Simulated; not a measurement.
Reactions of `C[SiH2]B(O)O`.

Program: an electronic-structure code. Geometries: PBE0-D4/def2-TZVP. ΔE: electronic, gas phase. CCSD(T)/CBS is the MP2 limit (def2-TZVPP, def2-QZVPP) plus CCSD(T) − MP2 in def2-TZVPP, frozen cores. This one scheme is used for every species. DFT in def2-TZVPP. Triplets are unrestricted, without spin–orbit coupling. One conformer a species, not always the lowest.

```
                                                                   reaction  ωB97M-V (kcal/mol)
                  `C[SiH2]B(O)O` + `Oc1ccsc1` → `OB(O)c1ccsc1` + `C[SiH2]O`               -51.9
       `C[SiH2]B(O)O` + `[CH3][AlH][BH]S` → `OB(O)BS` + `[CH3][AlH][SiH2]C`                -8.4
                         `C[SiH2]B(O)O` → `[CH2]` (triplet) + `OB(O)[SiH3]`               115.3
              `C[SiH2]B(O)O` + `OC(O)(O)Cl` → `C[SiH2]B(O)Cl` + `OC(O)(O)O`                 0.3
                    `C[SiH2]B(O)O` + `COB(N)F` → `C[SiH2]OB(N)F` + `CB(O)O`               -53.5
                                       `C[SiH2]B(O)O` → `CB(O)O` + `[SiH2]`                48.1
                                          `C[SiH2]B(O)O` → `OBO` + `C[SiH]`                46.4
`C[SiH2]B(O)O` + `FC(F)(F)SC(F)(F)F` → `OB(O)SC(F)(F)F` + `C[SiH2]C(F)(F)F`               -33.6
                                  `C[SiH2]B(O)O` + H₂ → `OB(O)[SiH3]` + CH₄                -5.8
```

Problem. Give the CCSD(T)/CBS values in the same order. (An estimate is asked.)

Solution. The calculation gave: -53.5, -8.8, 114.4, 0.0, -53.7, 49.6, 47.8, -33.5, -5.8 kcal/mol.

Largest T1 diagnostic: 0.015, for `OB(O)BS`.

Wall times of runs on species here (2 to 13 atoms): PBE0-D4/def2-TZVPP single point (23 runs), 0.05 to 7.5 s each on 2 to 4 threads, plus one NVIDIA H100 GPU for 4 of the runs; PBE0-D4/def2-TZVP vibrational analysis (16 runs), 0.15 s to 3.3 min each on 2 to 4 threads, plus one NVIDIA H100 GPU for one of the runs. They ran on various AMD EPYC, Arm Neoverse and Intel Xeon processors (where recorded). Some hosts and some GPUs were shared, and the program was a development build.
